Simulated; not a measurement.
Input for the program:
Input:
```yaml
crystal:
  periodic: [false, false, false]
  atoms:
    - {symbol: Cl, position_ang: [-1.08106868, -1.25957903, 0.05118236]}
    - {symbol: C, position_ang: [0.00050238, 0.00065209, 0.02519789]}
    - {symbol: Cl, position_ang: [1.63183799, -0.30694257, -0.02755882]}
    - {symbol: Cl, position_ang: [-0.55094662, 1.56629146, -0.03251692]}
basis:
  gaussian:
    orbitals: def2-TZVP
total_charge: 1
magnetization: {spin_polarized: false}
correlation: {method: mp2}
```

### Question
What does this run give for the MP2 correlation energy, total energy, number of basis functions?

### Answer

| Quantity | Value |
|---|---|
| MP2 correlation energy | -0.7014 Eh |
| total energy | -1416.7629 Eh |
| number of basis functions | 142 |
